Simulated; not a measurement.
A set of 12 reactions (hydrolysis), with CCSD(T)/CBS values in kJ/mol:

```json
{"reaction": "`C[NH][GeH2][F]` + H₂O → `C[NH][GeH2][OH]` + H–F", "ΔE": "38.1"}
{"reaction": "`COc1ccc(C(=O)Cl)cc1` + H₂O → `COc1ccc(C(=O)O)cc1` + HCl", "ΔE": "-37.2"}
{"reaction": "`N[Si]1(F)CO1` + H₂O → `O[Si]1(F)CO1` + NH₃", "ΔE": "-32.5"}
{"reaction": "`O[SiH](Cl)/C=C\\[Si](O)(O)Cl` + H₂O → `O[Si](O)(O)Cl` + `C=C[SiH](O)Cl`", "ΔE": "-96.0"}
{"reaction": "`CCC(=O)CC` + H₂O → `CCC(=O)O` + `CC`", "ΔE": "-35.7"}
{"reaction": "`[CH3][Ga]([OH])[OH]` + H₂O → `[OH][Ga]([OH])[OH]` + CH₄", "ΔE": "-55.7"}
{"reaction": "`[CH3][GeH2][AlH][C]#N` + H₂O → `N#[C][AlH][OH]` + `[CH3][GeH3]`", "ΔE": "-111.9"}
{"reaction": "`[SiH3][Al]([Cl])[SnH3]` + H₂O → `[OH][SnH3]` + `[SiH3][AlH][Cl]`", "ΔE": "38.8"}
{"reaction": "`OCN[SiH2]F` + H₂O → `OCN[SiH2]O` + H–F", "ΔE": "48.1"}
{"reaction": "`C[O][In]([OH])[O][SiH3]` + H₂O → `C[O][In]([OH])[OH]` + `O[SiH3]`", "ΔE": "21.2"}
{"reaction": "`C[SiH2]BBr` + H₂O → `C[SiH2]BO` + HBr", "ΔE": "-38.7"}
{"reaction": "`NC(S)C=O` + H₂O → `O=CC(O)S` + NH₃", "ΔE": "1.1"}
```

Isolated molecules relaxed with PBE0-D4/def2-TZVP; ΔE leaves out vibrations. CBS: MP2 limit from def2 TZ/QZ plus the TZ coupled-cluster correction, frozen cores. This one scheme is used for every species. DFT in def2-TZVPP. B3LYP here is the variant with VWN-RPA as its local correlation; programs differ in this. def2 core potentials past Kr. For Br, Ga, Ge, In, Sn outer-core shells are correlated without core-valence functions, which leaves a few kJ/mol of doubt a bond. Scalar relativity is left out up to krypton. Each species was taken in one conformer, which may not be the lowest.

(1) Give the mean, mean absolute and largest difference (level minus CCSD(T)/CBS, kJ/mol) for: r2SCAN-D4, PBE0-D4, B3LYP-D4, ωB97X-V, ωB97M-V, B2PLYP, B3LYP, HF/def2-TZVPP, MP2/def2-TZVPP, SCS-MP2/def2-TZVPP, CCSD(T)/def2-TZVPP, MP2/def2-QZVPP, SCS-MP2/def2-QZVPP, CCSD/CBS(def2). (Best estimate.)

The largest T1 diagnostic in the set is 0.017, for `C[O][In]([OH])[OH]` (customary mark 0.02).

CCSD(T)/CBS is a level of theory with its own doubt, and the functionals carry their triple-zeta basis error, so these figures describe this set and don't rank the functionals.

## Answers

(1) Computed: 
```json
{"level": "r2SCAN-D4", "mean": "-5.2", "mean absolute": "6.2", "largest": "-18.0"}
{"level": "PBE0-D4", "mean": "-0.5", "mean absolute": "5.5", "largest": "-13.0"}
{"level": "B3LYP-D4", "mean": "-3.8", "mean absolute": "5.7", "largest": "-13.5"}
{"level": "ωB97X-V", "mean": "-5.9", "mean absolute": "7.0", "largest": "-14.1"}
{"level": "ωB97M-V", "mean": "-4.9", "mean absolute": "5.7", "largest": "-11.7"}
{"level": "B2PLYP", "mean": "-7.4", "mean absolute": "8.6", "largest": "-15.8"}
{"level": "B3LYP", "mean": "-8.7", "mean absolute": "11.1", "largest": "-21.5"}
{"level": "HF/def2-TZVPP", "mean": "-14.0", "mean absolute": "17.2", "largest": "-43.4"}
{"level": "MP2/def2-TZVPP", "mean": "-2.8", "mean absolute": "3.4", "largest": "-9.7"}
{"level": "SCS-MP2/def2-TZVPP", "mean": "-5.6", "mean absolute": "5.6", "largest": "-13.8"}
{"level": "CCSD(T)/def2-TZVPP", "mean": "-3.7", "mean absolute": "3.7", "largest": "-8.9"}
{"level": "MP2/def2-QZVPP", "mean": "-0.7", "mean absolute": "2.5", "largest": "-7.3"}
{"level": "SCS-MP2/def2-QZVPP", "mean": "-3.6", "mean absolute": "4.6", "largest": "-11.2"}
{"level": "CCSD/CBS(def2)", "mean": "-1.3", "mean absolute": "2.1", "largest": "-7.1"}
```

Wall times of runs on species here (2 to 19 atoms): PBE0-D4/def2-TZVPP single point (35 runs), 0.15 to 12 s each on 2 to 4 threads, plus one NVIDIA H100 GPU for 4 of the runs; r2SCAN-D4/def2-TZVPP single point (35 runs), 0.45 to 15 s each on 2 to 4 threads, plus one NVIDIA H100 GPU for 4 of the runs; wB97X-V/def2-TZVPP single point (35 runs), 0.4 to 27 s each on 2 to 4 threads, plus one NVIDIA H100 GPU for 4 of the runs; wB97M-V/def2-TZVPP single point (35 runs), 0.55 to 38 s each on 2 to 4 threads, plus one NVIDIA H100 GPU for 4 of the runs; PBE0-D4/def2-TZVP relaxation (35 runs), 0.65 to 70 s each on 2 to 4 threads, plus one NVIDIA H100 GPU for 6 of the runs; PBE0-D4/def2-TZVP vibrational analysis (27 runs), 0.8 s to 4.8 min each on 2 to 4 threads, plus one NVIDIA H100 GPU for 2 of the runs. They ran on various AMD EPYC, Arm Neoverse and Intel Xeon processors (where recorded). Some hosts and some GPUs were shared with other jobs. The program was a development build.
